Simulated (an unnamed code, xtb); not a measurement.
# C6H13N: which of two isomers lies lower

Structure I: `C[C@@H]1CN[C@@H](C)C1`, a singlet. Structure II: `NC1CCCCC1`, a singlet. Both are isolated molecules in the gas phase, relaxed with r2SCAN-D4/def2-SVP, each in the lowest conformer that the search found.

Quicker runs give these differences E(II) − E(I): GFN2-xTB +1.2 kJ/mol; HF/STO-3G −12.1 kJ/mol (at GFN2-xTB geometries); r2SCAN-D4/def2-SVP//GFN2-xTB −40.0 kJ/mol.

**Question.** Estimate E(II) − E(I) at the level CCSD(T)/def2-SVP + ΔMP2/def2-TZVPP.

**Answer.** Calculated at CCSD(T)/def2-SVP + ΔMP2/def2-TZVPP: E(II) − E(I) = −38.1 kJ/mol, so structure II lies lower.

Level by level:

| level | geometry | E(II) − E(I) (kJ/mol) | departure from the last row (kJ/mol) | job, with rough time for the two |
| --- | --- | --- | --- | --- |
| GFN2-xTB | GFN2-xTB | +1.2 | +39.2 | optimisation |
| HF/STO-3G | GFN2-xTB | −12.1 | +26.0 | single point, 0.44 s |
| r2SCAN-D4/def2-SVP//GFN2-xTB | GFN2-xTB | −40.0 | −1.9 | single point, 4.9 s |
| r2SCAN-D4/def2-SVP | r2SCAN-D4/def2-SVP | −39.2 | −1.2 | optimisation, 60 s |
| HF/def2-SVP | r2SCAN-D4/def2-SVP | −38.2 | −0.1 | part of the CCSD(T) run |
| MP2/def2-SVP | r2SCAN-D4/def2-SVP | −42.1 | −4.1 | part of the CCSD(T) run |
| CCSD(T)/def2-SVP | r2SCAN-D4/def2-SVP | −39.4 | −1.3 | single point |
| CCSD(T)/def2-SVP + ΔMP2/def2-TZVPP | r2SCAN-D4/def2-SVP | −38.1 |  | single point, 2.2 min |

As drawn, II has 1 C–C, 1 N–H in place of 1 C–N, 1 C–H. Structure I has a 5-membered ring, II a 6-membered ring.

GFN2-xTB finds them nearly level. The largest departure from CCSD(T)/def2-SVP + ΔMP2/def2-TZVPP is that of GFN2-xTB, 39.2 kJ/mol. The last row adds to CCSD(T) the change of the MP2 difference between the two basis sets, here +1.3 kJ/mol.

With thermal terms from frequencies at re-optimised GFN2-xTB minima (ideal gas, soft modes damped towards free rotors, one conformer each, 298.15 K, 1 atm): on the last row, ΔE + ΔZPE = −34.6, ΔH = −36.2, ΔG = −32.0 kJ/mol.

The correlated steps freeze 7 core orbitals. Mirror images aren't counted in ΔG. Programs: unnamed code, xtb 6.7.1; the last row on 4 threads of Arm Neoverse V1 on a shared host.
